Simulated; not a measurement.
Results of a calculation; reference values are marked as such.
P I, 15 electrons, occupied as [Ne] 3s2 3p3.

Code: a radial shooting solver on a logarithmic mesh with Libxc functionals. Model: non-relativistic Kohn-Sham, exchange-only LDA, spin-polarised, spherical densities, point nucleus; open shells are filled with parallel spins first.

Energy parts (hartree):
part                  energy
total             -338.88855
kinetic            338.88855
electron-nucleus  -809.95031
Hartree            152.88366
exchange           -20.71044

Orbitals (lengths in bohr, moments of r in powers of bohr; r(90%) holds 90 % of the orbital's charge):
| orbital | occ. | eigenvalue (hartree) | r(90%) |
|---|---|---|---|
| 1s up | 1 | -75.96777 | 0.186 |
| 1s down | 1 | -75.95516 | 0.186 |
| 2s up | 1 | -6.25836 | 0.826 |
| 2s down | 1 | -6.24245 | 0.824 |
| 2p up | 3 | -4.50679 | 0.818 |
| 2p down | 3 | -4.48713 | 0.815 |
| 3s up | 1 | -0.50886 | 2.90 |
| 3s down | 1 | -0.38403 | 2.96 |
| 3p up | 3 | -0.20332 | 3.76 |
| 3p down | 0 | -0.08684 | 4.26 |
| 4s up | 0 | -0.00851 | 14.1 |

The highest occupied level is 3p up at -5.533 eV. Spin moment in Bohr magnetons: 3. The electron density at the nucleus is 2172 e/bohr^3. The density falls to 0.001 e/bohr^3 at r = 4.28 bohr. The spin density at the nucleus is -0.2811 e/bohr^3 (1s -0.1818, 2s -0.0466, 3s -0.0528), a Fermi contact field of -14.7 T.

The calculation behind this needed 0.12 s on one thread (processor not recorded).
